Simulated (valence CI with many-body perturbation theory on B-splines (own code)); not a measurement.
**E1 line list for Ra LXXV**

Calculated by valence CI with perturbative core correlation (CI+MBPT): four valence electrons over a frozen Dirac-Fock core [Ne], radial functions for each j: 11 s, 11 p, 10 d, 8 f, 5 g, 2 h, with the one-electron correlation potential Σ1 (screened to all orders), the two-electron term Σ2, the three-electron term Σ3, Breit, model QED; selected single and double excitations, second order for the rest, scaled by the run's own slope (own B-spline code, finite nucleus).

No measured spectrum was set against this ion. As an estimate, large intervals hold to a few tenths of a per cent, small ones and those within an open d or f shell to about a per cent. Among the levels kept, up to 590 cm⁻¹ of a level comes from second order outside the variational space, and about a tenth of that is noise between levels of different J, which matters for small intervals.

Lines 1 to 50 of 552 in falling wavelength, among levels below 249.30 Ry, chosen from the strongest by gf and those to the six lowest levels. Wavelengths and rates use the calculated energies. Electric multipoles are in the length gauge, E1 and E2 with the static RPA response of the core. Weak lines are less certain than strong ones. Lines between different terms over intervals too small for the method are left out, as are lines whose strength nearly cancels. The highest levels of a list are the least certain.

Levels are named by their leading jj configuration (3d3/2^4 stands for four electrons in 3d with j = 3/2), which in mixed levels can hold well under half, so a name can repeat and another be missing. Letters in brackets count levels of one name in rising energy.

```tsv
λ vac (nm)	Upper	Lower	A (s⁻¹)	log gf	Branch %
6.738	(3s 3p1/2 3d3/2 3d5/2) J=5	(3s^2 3d3/2 3d5/2) J=4	2.05e+10	-0.81	3.0
6.660	(3p1/2 3p3/2^2 3d3/2) J=4	(3s 3p3/2^2 3d3/2) J=3 [b]	1.18e+10	-1.15	0.1
6.566	(3s 3p1/2 3p3/2 3d3/2) J=4	(3s^2 3p3/2 3d3/2) J=3	1.67e+10	-1.01	24.1
5.917	(3p1/2^2 3d3/2 3d5/2) J=4	(3s 3p1/2 3d3/2 3d5/2) J=3 [d]	2.75e+10	-0.89	3.3
5.856	(3s 3p1/2 3d3/2 3d5/2) J=3 [c]	(3s^2 3d3/2 3d5/2) J=2	1.85e+10	-1.18	0.1
5.823	(3s 3p1/2 3d5/2^2) J=5	(3s^2 3d5/2^2) J=4	4.51e+10	-0.60	3.9
5.782	(3s 3p1/2 3p3/2 3d5/2) J=5	(3s^2 3p3/2 3d5/2) J=4	3.42e+10	-0.72	99.6
5.758	(3s 3p1/2^2 3p3/2) J=2	(3s^2 3p1/2 3p3/2) J=2	2.10e+10	-1.28	44.2
5.734	(3s 3p1/2 3p3/2^2) J=3	(3s^2 3p3/2^2) J=2	2.51e+10	-1.06	1.5
5.711	(3s 3p1/2 3d5/2^2) J=3 [a]	(3s^2 3d5/2^2) J=2	4.03e+10	-0.86	2.9
5.635	(3s 3p1/2 3p3/2 3d5/2) J=4 [c]	(3s^2 3p3/2 3d5/2) J=3	2.30e+10	-1.01	0.5
5.606	(3s 3p1/2 3d3/2 3d5/2) J=4 [c]	(3s^2 3d3/2 3d5/2) J=4	2.19e+10	-1.03	0.1
5.570	(3p1/2^2 3p3/2 3d5/2) J=4	(3s 3p1/2 3p3/2 3d5/2) J=3 [c]	2.39e+10	-1.00	0.8
5.547	(3s 3p1/2 3p3/2 3d5/2) J=3 [b]	(3s^2 3p3/2 3d5/2) J=2	3.08e+10	-1.00	1.6
5.543	(3p1/2^2 3d3/2 3d5/2) J=4	(3s 3p1/2 3d3/2 3d5/2) J=4 [c]	2.16e+10	-1.05	2.6
5.540	(3s 3p1/2^2 3d5/2) J=3	(3s^2 3p1/2 3d5/2) J=3	2.87e+10	-1.03	4.6
5.499	(3s 3p1/2 3p3/2 3d3/2) J=3 [c]	(3s^2 3p3/2 3d3/2) J=3	3.48e+10	-0.96	0.3
5.479	(3s 3p1/2^2 3d5/2) J=3	(3s^2 3p1/2 3d5/2) J=2	4.60e+10	-0.84	7.3
5.477	(3s 3p1/2^2 3p3/2) J=2	(3s^2 3p1/2 3p3/2) J=1	2.66e+10	-1.22	55.8
5.417	(3p1/2^2 3p3/2 3d3/2) J=3	(3s 3p1/2 3p3/2 3d3/2) J=3 [c]	3.23e+10	-1.00	1.1
5.409	(3s 3p1/2 3d5/2^2) J=2 [b]	(3s^2 3d5/2^2) J=2	4.44e+10	-1.01	2.3
5.342	(3s 3p1/2^2 3d3/2) J=1	(3s^2 3p1/2 3d3/2) J=2	5.79e+10	-1.13	62.6
5.337	(3p1/2^2 3p3/2 3d5/2) J=3	(3s 3p1/2 3p3/2 3d5/2) J=2 [c]	3.72e+10	-0.95	1.1
5.335	(3p1/2^2 3p3/2 3d5/2) J=3	(3s 3p1/2 3p3/2 3d5/2) J=3 [d]	2.56e+10	-1.12	0.8
5.330	(3s 3p1/2 3d5/2^2) J=4 [b]	(3s^2 3d5/2^2) J=4	3.62e+10	-0.86	2.6
5.269	(3s 3p1/2 3d3/2 3d5/2) J=3 [d]	(3s^2 3d3/2 3d5/2) J=4	3.76e+10	-0.96	0.3
5.258	(3p1/2^2 3d5/2^2) J=4	(3s 3p1/2 3d5/2^2) J=3 [b]	7.28e+10	-0.57	5.8
5.248	(3p1/2 3p3/2^2 3d3/2) J=3 [a]	(3s 3p3/2^2 3d3/2) J=2 [b]	2.40e+10	-1.16	0.1
5.246	(3s 3p1/2 3d5/2^2) J=3 [b]	(3s^2 3d5/2^2) J=4	4.63e+10	-0.87	2.1
5.243	(3p1/2 3p3/2^2 3d3/2) J=4	(3s 3p3/2^2 3d3/2) J=4	2.93e+10	-0.96	0.2
5.176	(3p1/2^2 3d5/2^2) J=4	(3s 3p1/2 3d5/2^2) J=4 [b]	6.02e+10	-0.66	4.8
5.173	(3s 3p1/2 3p3/2 3d5/2) J=3 [d]	(3s^2 3p3/2 3d5/2) J=3	3.71e+10	-0.98	0.5
5.153	(3p1/2 3p3/2^2 3d3/2) J=3 [a]	(3s 3p3/2^2 3d3/2) J=3 [a]	3.34e+10	-1.03	0.2
5.134	(3s 3p1/2^2 3d5/2) J=2	(3s^2 3p1/2 3d5/2) J=3	6.44e+10	-0.90	9.5
5.134	(3p1/2^2 3d5/2^2) J=2	(3s 3p1/2 3d5/2^2) J=1 [a]	5.07e+10	-1.00	3.5
5.130	(3s 3p1/2^2 3d3/2) J=2	(3s^2 3p1/2 3d3/2) J=2	4.63e+10	-1.04	51.5
5.104	(3p1/2^2 3d3/2 3d5/2) J=3	(3s 3p1/2 3d3/2 3d5/2) J=3 [b]	6.25e+10	-0.77	8.2
5.099	(3p1/2^2 3d5/2^2) J=2	(3s 3p1/2 3d5/2^2) J=2 [b]	8.19e+10	-0.80	5.7
5.071	(3p1/2^2 3d3/2^2) J=2	(3s 3p1/2 3d3/2^2) J=3	4.65e+10	-1.05	16.4
5.058	(3s 3p1/2 3p3/2^2) J=2 [b]	(3s^2 3p3/2^2) J=2	4.21e+10	-1.09	0.8
5.033	(3s 3p1/2^2 3p3/2) J=1	(3s^2 3p1/2 3p3/2) J=2	6.73e+10	-1.12	2.4
4.997	(3p1/2^2 3d3/2 3d5/2) J=2	(3s 3p1/2 3d3/2 3d5/2) J=2 [c]	5.17e+10	-1.01	6.4
4.992	(3p1/2^2 3p3/2 3d5/2) J=1	(3s 3p1/2 3p3/2 3d5/2) J=1 [c]	7.42e+10	-1.08	2.4
4.982	(3s 3p1/2^2 3d3/2) J=1	(3s 3p1/2^2 3p3/2) J=1	2.41e+10	-1.57	26.0
4.978	(3p1/2 3p3/2^3) J=1	(3s 3p3/2^3) J=2	8.09e+10	-1.04	0.5
4.975	(3p1/2^2 3d5/2^2) J=0	(3s 3p1/2 3d5/2^2) J=1 [b]	2.72e+11	-1.00	16.1
4.966	(3p1/2 3p3/2^2 3d3/2) J=2 [a]	(3s 3p3/2^2 3d3/2) J=2 [a]	3.74e+10	-1.16	0.3
4.943	(3s 3p1/2 3d3/2^2) J=2 [a]	(3s 3p1/2 3p3/2 3d3/2) J=2 [b]	3.79e+10	-1.16	0.8
4.919	(3p1/2^2 3p3/2 3d5/2) J=3	(3s 3p1/2 3p3/2 3d5/2) J=4 [c]	4.55e+10	-0.94	1.4
4.864	(3s 3p1/2 3p3/2 3d5/2) J=3 [c]	(3s^2 3p3/2 3d5/2) J=4	5.24e+10	-0.89	0.7
```

**Question.** How does gf follow from A for the line at 6.660 nm?

**Answer.** gf = 1.4992 × (2J+1)_upper × A / σ², with σ = 1501542 cm⁻¹ and 2J+1 = 9: gf = 0.0709.

Timing: a run of the calculation behind this took 1.8 min of wall time on one thread of Arm Neoverse V2. The host was shared with other jobs.
